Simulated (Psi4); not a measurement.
dilithium (Li2), singlet, geometry from GFN2-xTB (such geometries of metal compounds can be far from the true shape).

Here is a job for Psi4.
```
memory 2 GB

molecule {
0 1
Li   -0.00000000   -0.00000000   -1.14955939
Li    0.00000000    0.00000000    1.14955939
}

set {
  basis cc-pvtz
}

energy('svwn')
print_variables()
```

### Question
What does this run give for the total energy, dipole moment?

### Answer

```yaml
total_energy: -14.827620 Ha
dipole_moment: 0.00 D
```
